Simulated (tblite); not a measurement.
Record of a relaxation.

Compound: C5H9NO2S.
Numbering: `[CH2:1]=[N:2][C@@H:3]1[CH2:4][CH2:5][S:6](=[O:7])(=[O:8])[CH2:9]1` (hydrogens: H10, H11 on C1; H12 on C3; H13, H14 on C4; H15, H16 on C5; H17, H18 on C9)

Computed with GFN2-xTB (tblite), gas phase: L-BFGS steps from a force-field or distance-geometry start until the largest atomic force falls under 0.01 eV/Å. 5 of its 76 geometries are shown.

Step 0: E = -803.9842 eV, largest atomic force 3.334 eV/Å
```
atom  x, y, z in Å  |  force x, y, z in eV/Å
C1      2.926   -0.100   -0.068   -1.802  -0.471  -1.268
N2      1.830   -0.382   -0.705    2.227   0.821   2.342
C3      0.614   -0.200    0.078   -0.181  -0.138  -1.084
C4     -0.446   -1.196   -0.417   -0.339  -0.430   0.385
C5     -1.764   -0.777    0.231   -0.091  -1.017  -0.283
S6     -1.713    1.010    0.257   -0.018   0.243   0.464
O7     -1.857    1.447    1.630   -0.351   0.132  -0.710
O8     -2.529    1.537   -0.804   -0.158   0.226   0.476
C9      0.010    1.175   -0.199    0.836   0.303  -0.248
H10     2.941    0.273    0.977    0.024  -0.292  -0.520
H11     3.887   -0.215   -0.573   -0.494   0.062   0.118
H12     0.758   -0.343    1.155    0.127   0.130   0.063
H13    -0.190   -2.230   -0.124    0.011   0.391  -0.122
H14    -0.524   -1.171   -1.505    0.104   0.158   0.083
H15    -1.840   -1.120    1.258   -0.001   0.020   0.043
H16    -2.632   -1.107   -0.338    0.078   0.058   0.082
H17     0.051    1.445   -1.258    0.058  -0.183   0.178
H18     0.471    1.962    0.394   -0.031  -0.013   0.001
```

Step 19: E = -804.1991 eV, largest atomic force 0.058 eV/Å
```
atom  x, y, z in Å  |  force x, y, z in eV/Å
C1      2.926   -0.118   -0.059   -0.011  -0.043  -0.012
N2      1.836   -0.362   -0.622   -0.011   0.020   0.026
C3      0.598   -0.186    0.089   -0.009   0.015   0.014
C4     -0.448   -1.198   -0.407    0.015   0.030   0.010
C5     -1.771   -0.826    0.225    0.013   0.018   0.001
S6     -1.721    1.006    0.254    0.014  -0.019  -0.005
O7     -1.898    1.471    1.602   -0.036   0.008  -0.031
O8     -2.576    1.557   -0.760   -0.003   0.009   0.038
C9      0.035    1.193   -0.220   -0.021  -0.020  -0.003
H10     3.031    0.196    0.985    0.004  -0.023   0.007
H11     3.830   -0.222   -0.638    0.034  -0.007   0.004
H12     0.713   -0.280    1.183    0.055   0.002  -0.018
H13    -0.143   -2.214   -0.150    0.001   0.032  -0.023
H14    -0.506   -1.117   -1.494    0.012  -0.028   0.010
H15    -1.851   -1.150    1.259   -0.009  -0.004  -0.010
H16    -2.636   -1.143   -0.347    0.014   0.010   0.011
H17     0.088    1.414   -1.282   -0.021   0.015   0.012
H18     0.485    1.985    0.370   -0.041  -0.014  -0.032
```

Step 38: E = -804.2177 eV, largest atomic force 0.077 eV/Å
```
atom  x, y, z in Å  |  force x, y, z in eV/Å
C1      2.940   -0.236   -0.060   -0.015  -0.009  -0.009
N2      1.836   -0.226   -0.648    0.023  -0.013  -0.005
C3      0.614   -0.080    0.090   -0.024   0.012  -0.017
C4     -0.390   -1.148   -0.379   -0.015  -0.026   0.033
C5     -1.740   -0.832    0.226   -0.003   0.034  -0.011
S6     -1.769    1.001    0.262    0.017  -0.023  -0.034
O7     -1.978    1.453    1.610    0.040   0.002  -0.066
O8     -2.647    1.512   -0.754   -0.011   0.017   0.040
C9     -0.025    1.258   -0.236   -0.067   0.022   0.020
H10     3.069   -0.145    1.025   -0.015  -0.024  -0.014
H11     3.832   -0.343   -0.657    0.017   0.018   0.007
H12     0.770   -0.157    1.182   -0.032   0.009  -0.004
H13    -0.043   -2.139   -0.087    0.027  -0.040  -0.026
H14    -0.440   -1.104   -1.468    0.024  -0.013   0.044
H15    -1.848   -1.170    1.253    0.045   0.013  -0.034
H16    -2.571   -1.179   -0.379   -0.004   0.021   0.031
H17    -0.017    1.453   -1.305    0.025  -0.002   0.036
H18     0.398    2.090    0.316   -0.033   0.004   0.010
```

Step 56: E = -804.2231 eV, largest atomic force 0.018 eV/Å
```
atom  x, y, z in Å  |  force x, y, z in eV/Å
C1      2.931   -0.289   -0.062    0.017   0.000   0.005
N2      1.838   -0.161   -0.655   -0.009  -0.002  -0.014
C3      0.615   -0.034    0.085    0.004   0.002  -0.001
C4     -0.362   -1.134   -0.370   -0.003  -0.003  -0.002
C5     -1.720   -0.834    0.224   -0.002   0.001   0.003
S6     -1.785    0.998    0.251    0.000  -0.008   0.004
O7     -1.977    1.449    1.601   -0.004   0.004  -0.003
O8     -2.692    1.493   -0.746    0.009  -0.003   0.000
C9     -0.052    1.289   -0.248   -0.010   0.002  -0.001
H10     3.046   -0.317    1.027   -0.001  -0.003   0.005
H11     3.828   -0.378   -0.656    0.000   0.001   0.004
H12     0.769   -0.103    1.177   -0.004   0.004   0.009
H13     0.008   -2.112   -0.060    0.006  -0.008  -0.008
H14    -0.403   -1.114   -1.460   -0.005   0.007  -0.006
H15    -1.815   -1.164    1.254    0.003   0.005   0.002
H16    -2.547   -1.199   -0.373   -0.002   0.000   0.006
H17    -0.029    1.486   -1.316   -0.003   0.001  -0.002
H18     0.339    2.130    0.313    0.004  -0.002  -0.002
```

Step 75: E = -804.2240 eV, largest atomic force 0.008 eV/Å
```
atom  x, y, z in Å  |  force x, y, z in eV/Å
C1      2.929   -0.295   -0.050    0.003  -0.005   0.000
N2      1.844   -0.154   -0.653   -0.006  -0.003  -0.004
C3      0.614   -0.034    0.077    0.000   0.007   0.000
C4     -0.365   -1.128   -0.386    0.004   0.001   0.000
C5     -1.710   -0.835    0.241    0.003  -0.002   0.001
S6     -1.785    0.996    0.247   -0.003  -0.003  -0.001
O7     -1.988    1.464    1.590    0.000   0.000  -0.002
O8     -2.689    1.473   -0.762    0.000  -0.001  -0.001
C9     -0.053    1.290   -0.252   -0.005   0.006   0.001
H10     3.030   -0.345    1.040    0.001   0.005   0.000
H11     3.834   -0.374   -0.633   -0.002  -0.005   0.001
H12     0.761   -0.109    1.170    0.001   0.001   0.000
H13     0.011   -2.112   -0.105    0.000  -0.004  -0.003
H14    -0.430   -1.083   -1.474    0.001   0.001  -0.002
H15    -1.771   -1.154    1.277   -0.004   0.003   0.003
H16    -2.551   -1.215   -0.328    0.002   0.000   0.001
H17    -0.032    1.490   -1.319    0.003  -0.001   0.001
H18     0.340    2.130    0.310    0.001   0.000   0.006
```

**Question.** Summarise the path.

**Answer.** The energy falls by 0.2398 eV from step 0 to step 75; nine tenths of that is first reached at step 21. It never rises by more than 0.2 meV. The largest force goes from 3.334 to 0.008 eV/Å. Among the bonds C1=N2 changes most, from 1.299 to 1.250 Å; the atoms move by 0.218 Å rms after alignment.

**Question.** Follow the three bonds and two angles with the largest change from start to end.

**Answer.** 
```csv
step,E above end (eV),largest force (eV/Å),C1=N2 (Å),C5–S6 (Å),S6–C9 (Å),C1–N2–C3 (°),O7–S6–O8 (°)
0,0.2398,3.334,1.299,1.787,1.790,114.4,122.1
3,0.0688,0.354,1.255,1.814,1.811,118.0,120.1
7,0.0406,0.148,1.251,1.828,1.824,118.2,116.8
10,0.0335,0.099,1.252,1.834,1.829,118.8,117.4
13,0.0302,0.114,1.250,1.834,1.828,119.6,117.2
16,0.0269,0.075,1.251,1.832,1.826,120.0,117.3
20,0.0244,0.061,1.251,1.833,1.828,120.5,117.8
23,0.0224,0.077,1.250,1.829,1.824,120.9,117.4
26,0.0205,0.097,1.251,1.830,1.826,120.6,117.3
29,0.0179,0.081,1.251,1.835,1.830,120.9,117.4
33,0.0132,0.106,1.251,1.829,1.824,120.9,117.1
36,0.0087,0.120,1.251,1.831,1.829,120.3,117.3
39,0.0054,0.116,1.252,1.833,1.831,120.9,117.6
42,0.0037,0.050,1.251,1.831,1.827,120.9,117.5
46,0.0018,0.040,1.250,1.833,1.826,120.7,117.4
49,0.0013,0.035,1.251,1.833,1.825,120.8,117.4
52,0.0011,0.013,1.250,1.832,1.826,120.7,117.4
55,0.0010,0.016,1.250,1.833,1.826,120.7,117.4
59,0.0009,0.016,1.250,1.832,1.826,120.6,117.3
62,0.0007,0.039,1.251,1.832,1.827,120.5,117.4
65,0.0004,0.020,1.250,1.833,1.827,120.5,117.4
68,0.0002,0.017,1.250,1.832,1.826,120.5,117.4
72,0.0001,0.013,1.250,1.833,1.827,120.5,117.4
75,0.0000,0.008,1.250,1.833,1.827,120.5,117.4
```

The cost below is that of the whole relaxation. Time: 0.62 s. Hardware: an Intel Xeon Platinum 8375C at 2.90 GHz with one thread, no GPU, on a shared host.
